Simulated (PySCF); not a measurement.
Levels of Lr¹⁰⁰⁺ from EOM-EA-GCCSD

Reference: closed-shell Lr¹⁰¹⁺, 1s2; one electron is added. Calculated with PySCF 2.14, two-component X2C-1e with screened spin-orbit coupling, an uncontracted even-tempered set (15 s from 51 bohr⁻², ratio 2.6; 13 p from 67 bohr⁻², ratio 2.6; 6 d from 68 bohr⁻², ratio 2.8; 3 f from 2800 bohr⁻², ratio 2.8); frozen nothing; the 24 highest virtual spinors dropped; of the others 56 kept and the rest restored at second order. No Breit or QED terms. Binding energies in eV.

```tsv
level	Koopmans	second order	EOM-CCSD
2s1/2	43807.2	43807.7	43807.7
2p1/2	43515.5	43516.3	43516.3
2p3/2	36014.5	36014.9	36014.9
```

Electric-dipole lines between these computed levels:

```
lower  upper  ΔE (eV)  vacuum wavelength (nm)
2s1/2  2p1/2   291.35                   4.256
2s1/2  2p3/2   7792.8                  0.1591
```

For comparison, the ionisation energy of Lr¹⁰⁰⁺ is 43759 ± 6 eV (theoretical estimate listed by NIST; NIST Atomic Spectra Database, ionization energies).

Only part of the computed levels is shown.
